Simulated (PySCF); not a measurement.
C2HO, charge -1, singlet, at a GFN2-xTB geometry, with bond 4-2 at 1.8 times its length. Base run: PySCF with CASSCF(6,4)/6-31G*.

Input for PySCF:
```python
from pyscf import gto, scf, mcscf
import numpy

mol = gto.M(
    atom='''
C     0.017882   -0.126888   -1.227557
C     0.012039   -0.079027   -0.004614
H     0.100932   -0.678824   -2.129085
O    -0.072734    0.493942    2.146165
''',
    basis='6-31g*',
    charge=-1,
    spin=0,
    verbose=3,
)

mf = scf.RHF(mol)
mf.kernel()
mc = mcscf.CASSCF(mf, 4, 6)
mc.fix_spin_(ss=0.0)
mc.kernel()
occ = numpy.linalg.eigvalsh(mc.fcisolver.make_rdm1(mc.ci, mc.ncas, mc.nelecas))[::-1]
ss = mc.fcisolver.spin_square(mc.ci, mc.ncas, mc.nelecas)[0]
print('natural occupations', occ.round(4), ' <S^2>', round(ss, 4))
```

Each row names what was changed in the base input (with any setting that the change needs).

```tsv
change	ΔE vs base (kcal/mol)	natural occupations	<S^2> of the state
base	0.000	2.00 2.00 1.87 0.14	0.00
active space = 4 electrons, 3 orbitals	0.355	2.00 1.87 0.14	0.00
active space = 4 electrons, 6 orbitals	…	…	0.00
state_average = 2 states	…	-	-
active space = 6 electrons, 8 orbitals	-54.60	1.93 1.92 1.83 0.16 0.08 0.07 0.00 0.00	0.00
correction = SC-NEVPT2	-240.9	2.00 2.00 1.87 0.14	0.00
orbitals = fixed (CASCI)	13.86	2.00 2.00 1.94 0.06	0.00
conv_tol = 1e-5	0.000	2.00 2.00 1.87 0.14	0.00
active space = 4 electrons, 5 orbitals	…	…	0.00
fix_spin_ = off	0.000	2.00 2.00 1.87 0.14	0.00
start = MP2 natural orbitals	0.000	2.00 2.00 1.87 0.14	0.00
```

**Question.** Some entries are withheld; supply them.

**Answer.** 
- active space = 4 electrons, 6 orbitals, ΔE vs base (kcal/mol): -23.64
- active space = 4 electrons, 6 orbitals, natural occupations: 1.94 1.93 0.07 0.06 0.01 0.01
- state_average = 2 states, ΔE vs base (kcal/mol): 3.70
- active space = 4 electrons, 5 orbitals, ΔE vs base (kcal/mol): -19.00
- active space = 4 electrons, 5 orbitals, natural occupations: 1.94 1.93 0.07 0.06 0.00

Active orbitals are taken around the Fermi level unless the row says otherwise; CASSCF can end in different local minima, and two programs can end on different orbitals. State-averaged rows give the lowest state.
